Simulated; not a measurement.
Results of a calculation; reference values are marked as such.
Species: La+. Configuration: [Xe] 6p2 (not the ground configuration).

Level of theory: scalar-relativistic Kohn-Sham, PBE, spin-polarised, spherical densities, point nucleus; open shells are filled with parallel spins first (spin-orbit coupling, left out, can overturn this in heavy ions) (a radial shooting solver on a logarithmic mesh with Libxc functionals).

Energy parts (eV):
total: -231101.79
kinetic: 244464.47
electron-nucleus: -558729.59
Hartree: 88681.72
exchange-correlation: -5518.40

Orbitals (lengths in bohr, moments of r in powers of bohr; r(max) is where P^2 peaks; r(90%) holds 90 % of the orbital's charge):
\begin{tabular}{lrrrr}
orbital & occ. & eigenvalue (eV) & r(max) & r(90%) \\ \hline
1s up & 1 & -38762.80 & 0.01608 & 0.0452 \\
1s down & 1 & -38762.78 & 0.01608 & 0.0452 \\
2s up & 1 & -6179.317 & 0.09094 & 0.166 \\
2s down & 1 & -6179.310 & 0.09094 & 0.166 \\
2p up & 3 & -5539.115 & 0.07313 & 0.153 \\
2p down & 3 & -5539.102 & 0.07313 & 0.153 \\
3s up & 1 & -1329.770 & 0.2604 & 0.418 \\
3s down & 1 & -1329.757 & 0.2604 & 0.418 \\
3p up & 3 & -1125.370 & 0.2548 & 0.424 \\
3p down & 3 & -1125.355 & 0.2548 & 0.424 \\
3d up & 5 & -831.8081 & 0.2101 & 0.407 \\
3d down & 5 & -831.7936 & 0.2101 & 0.407 \\
4s up & 1 & -276.6925 & 0.6082 & 0.939 \\
4s down & 1 & -276.6638 & 0.6083 & 0.939 \\
4p up & 3 & -210.2255 & 0.6353 & 1.01 \\
4p down & 3 & -210.1956 & 0.6354 & 1.01 \\
4d up & 5 & -114.0710 & 0.6716 & 1.15 \\
4d down & 5 & -114.0325 & 0.6716 & 1.15 \\
5s up & 1 & -48.9153 & 1.406 & 2.21 \\
5s down & 1 & -48.7790 & 1.406 & 2.21 \\
5p up & 3 & -32.1139 & 1.577 & 2.57 \\
5p down & 3 & -31.9701 & 1.578 & 2.56 \\
6p up & 2 & -7.4317 & 4.256 & 6.55 \\
\end{tabular}

The highest occupied level is 6p up at -7.432 eV. Spin moment in Bohr magnetons: 2.

Timing: the run behind this took 0.32 s of wall time on one thread of Arm Neoverse N1. The host was shared with other jobs, which can slow a run.
